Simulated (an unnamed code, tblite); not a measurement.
Forces on ZnMeEt (C3H8Zn) at its r2SCAN-D4/def2-SVP geometry. Charge 0, multiplicity 1.

The xTB rows come from tblite.

GFN1-xTB (tblite), largest force 1.38 eV/Å:

```xyz
12
positions Å, forces eV/Å
Zn    0.016   -0.310    0.783   -0.003   -0.005    0.059
C    -0.172    0.040    2.678   -0.134    0.250    1.350
H    -1.182    0.409    2.927    0.313   -0.099    0.016
H     0.547    0.801    3.026   -0.240   -0.224   -0.015
H     0.000   -0.869    3.279   -0.064    0.307   -0.102
C     0.206   -0.670   -1.121    0.158   -0.485   -0.956
C     0.012    0.547   -2.034   -0.058    0.400   -0.390
H    -0.511   -1.466   -1.399    0.125    0.254   -0.131
H     1.206   -1.114   -1.294   -0.198    0.187   -0.151
H     0.130    0.292   -3.103   -0.002   -0.076    0.291
H    -0.991    0.992   -1.924    0.240   -0.216    0.027
H     0.739    1.348   -1.819   -0.137   -0.293    0.004
```

GFN2-xTB (tblite), largest force 1.29 eV/Å:

```
Zn -0.007 0.040 -0.025
C -0.126 0.237 1.264
H 0.486 -0.156 0.017
H -0.371 -0.350 -0.032
H -0.099 0.479 -0.166
C 0.162 -0.546 -0.810
C -0.057 0.375 -0.320
H 0.244 0.357 -0.140
H -0.347 0.236 -0.176
H -0.016 -0.036 0.384
H 0.337 -0.262 0.019
H -0.207 -0.374 -0.014
```

r2SCAN-D4/def2-TZVP (unnamed code), largest force 0.37 eV/Å:

```
Zn 0.003 -0.026 0.036
C -0.037 0.074 0.359
H 0.271 -0.103 -0.099
H -0.188 -0.207 -0.125
H -0.042 0.235 -0.201
C 0.073 -0.315 -0.135
C -0.046 0.288 -0.216
H 0.181 0.229 0.090
H -0.266 0.137 0.063
H -0.026 0.043 0.280
H 0.267 -0.131 -0.012
H -0.191 -0.225 -0.040
```

Wall times with 12 atoms in the input: r2SCAN-D4/def2-TZVP single point in the unnamed code, 3.9 s on 4 threads, on Arm Neoverse V1. Time covers all that its run computed. The hosts were shared, so the times are rough. The unnamed code was a development build.
